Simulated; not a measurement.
Species: Sc3+. Configuration: [He] 2s2 2p5.75 3s2 3p6 4p0.25 (fractional occupations, a model configuration). Method: scalar-relativistic Kohn-Sham, BLYP, spin-polarised, spherical densities, point nucleus; open shells are filled with parallel spins first; computed with a radial shooting solver on a logarithmic mesh with Libxc functionals.

Unscreened Slater integrals over Kohn-Sham orbitals (eV). They are taken over the spin-up orbitals.

integral     value
F0(4p,4p)   8.0556
F2(4p,4p)   4.3049
F0(4p,3p)   10.317
F2(4p,3p)   2.5082
G0(4p,3p)  0.68608
G2(4p,3p)  0.81764
F0(4p,3s)   10.390
G1(4p,3s)  0.83243
F0(4p,2p)   11.421
F2(4p,2p)  0.91130
G0(4p,2p)  0.33714
G2(4p,2p)  0.36201
F0(3p,3p)   22.164
F2(3p,3p)   11.173
F0(3p,3s)   22.809
G1(3p,3s)   15.190
F0(3p,2p)   30.067
F2(3p,2p)   5.8703
G0(3p,2p)   2.3243
G2(3p,2p)   2.4052
F0(3s,3s)   23.522
F0(3s,2p)   31.234
G1(3s,2p)   2.5644
F0(2p,2p)   81.411
F2(2p,2p)   38.141

Derived for the open shells (J is the average intra-shell exchange parameter used in DFT+U). 2p: J = F2/5 = 7.628 eV. 4p: J = F2/5 = 0.8610 eV.

Cost: the run behind this took 0.15 s on one thread (processor not recorded).
